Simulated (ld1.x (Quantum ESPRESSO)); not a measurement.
## Cutoff test, Ti, TM

ld1.x (Quantum ESPRESSO) 7.5 input, shortened:

```
&input
   title='Ti', zed=22., rel=1, dft='PBESOL', iswitch=3,
   config='[Ar] 3d2 4s1.5 4p0.5'
 /
 &inputp
   pseudotype=2, tm=.true., lloc=-1, rcloc=0.90,
   nlcc=.true., new_core_ps=.true., rcore=0.55
 /
3
4S  1  0   1.50   0.00  2.25  2.25  0.0
3P  2  1   6.00   0.00  1.05  1.05  0.0
3D  3  2   2.00   0.00  2.40  2.40  0.0
 &test
   configts(1)='3p6 3d2 4s1.5 4p0.5'
 /
```

Occupied shells without a wave of their own: 4p. They enter only through the test configuration that unscreens the potential, and ld1.x also counts them in the model core charge.

The pseudo-atom Hamiltonian at the reference potential is diagonalised in spherical Bessel functions j_l(qr) that vanish at 20 bohr, with q² up to the cutoff. All-electron valence levels (Ry): 4s -0.3581, 3p -2.9002, 4p -0.1307, 3d -0.3604.

Task: How do the lowest levels (Ry) of each channel move with the cutoff, and are there ghosts?

Result:

| cutoff (Ry) | s #1 | s #2 | s #3 | p #1 | p #2 | d #1 | d #2 | f #1 | f #2 | Σ f·Δε (mRy) |
| --- | --- | --- | --- | --- | --- | --- | --- | --- | --- | --- |
| 8 | -3.7841 | -0.3495 | -0.0108 | -1.7273 | -0.0702 | 0.0170 | 0.0841 | 0.0922 | 0.2114 | 7836.2 |
| 12 | -7.0370 | -0.3563 | -0.0112 | -2.2708 | -0.0958 | 0.0005 | 0.0681 | 0.0922 | 0.2114 | 4519.4 |
| 18 | -9.8922 | -0.3576 | -0.0112 | -2.6897 | -0.1177 | -0.1193 | 0.0443 | 0.0922 | 0.2114 | 1753.5 |
| 30 | -12.0450 | -0.3579 | -0.0114 | -2.8834 | -0.1301 | -0.3285 | 0.0375 | 0.0922 | 0.2114 | 165.6 |
| 40 | -13.0830 | -0.3580 | -0.0115 | -2.8931 | -0.1311 | -0.3588 | 0.0370 | 0.0922 | 0.2114 | 46.8 |
| 50 | -13.5803 | -0.3581 | -0.0115 | -2.8935 | -0.1312 | -0.3603 | 0.0370 | 0.0922 | 0.2114 | 41.3 |
| 60 | -13.7880 | -0.3581 | -0.0115 | -2.8952 | -0.1312 | -0.3603 | 0.0370 | 0.0922 | 0.2114 | 30.7 |
| 80 | -13.9369 | -0.3581 | -0.0115 | -2.8991 | -0.1313 | -0.3603 | 0.0370 | 0.0922 | 0.2114 | 7.2 |
| 110 | -13.9904 | -0.3581 | -0.0115 | -2.9001 | -0.1313 | -0.3604 | 0.0370 | 0.0922 | 0.2114 | 1.1 |
| 140 | -13.9966 | -0.3581 | -0.0115 | -2.9001 | -0.1313 | -0.3604 | 0.0370 | 0.0922 | 0.2114 | 0.8 |
| 180 | -13.9974 | -0.3581 | -0.0115 | -2.9003 | -0.1313 | -0.3604 | 0.0370 | 0.0922 | 0.2114 | 0.1 |
| 400 | -13.9975 | -0.3581 | -0.0115 | -2.9003 | -0.1313 | -0.3604 | 0.0370 | 0.0922 | 0.2114 | 0.0 |

Result: ghost state, extra bound levels that the all-electron valence spectrum of the same l lacks: s at -190.4 eV (a true bound ghost makes a file unfit for plane-wave use); 10 mRy is reached at 80 Ry and 1 mRy at 140 Ry.

Note: ghost state, extra bound levels that the all-electron valence spectrum of the same l lacks: s at -190.4 eV. A true bound ghost makes a file unfit for plane-wave use. ld1.x takes every shell without a wave as core, so the model core holds the 4p electrons as well and exchange and correlation see them twice. This cancels in the reference configuration, but the file is broken for other ones, and its errors say nothing about a proper core correction. Its largest configuration-test error is +683 meV.

Time and hardware: the run behind this took 1.3 s of wall time on one thread (processor not recorded).
